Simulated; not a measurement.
All-electron atom: the nickel ion Ni27+ in 1s1.

All-electron calculation, Dirac Kohn-Sham, LDA (Slater exchange, Perdew-Wang correlation), spin-unpolarised, spherical densities, finite nucleus; Fermi nuclear charge, rms radius 3.7757 fm. Program: a radial shooting solver on a logarithmic mesh with Libxc functionals.

Energy parts (hartree):
total: -393.47457
kinetic: 401.82942
electron-nucleus: -797.99951
Hartree: 8.85039
exchange-correlation: -6.15487

Orbitals (lengths in bohr, moments of r in powers of bohr):
orbital  occ.  eigenvalue (hartree)  <1/r>      <r>     <r^2>
1s1/2       1             -386.6438  28.50  0.05306  0.003770
2s1/2       0             -94.58746  7.074   0.2141   0.05364
2p1/2       0             -93.99297  7.063   0.1786   0.03847
2p3/2       0             -92.99900  6.915   0.1812   0.03947

The highest occupied level is 1s1/2 at -10521.1 eV. Summed over all electrons, <r^2> = 0.003770 bohr^2, which gives a Langevin (diamagnetic) susceptibility term of -0.00299 x 10^-6 cm^3/mol. The electron density at the nucleus is 9059 e/bohr^3.

Run time: the run behind this took 0.01 s on one thread (processor not recorded).
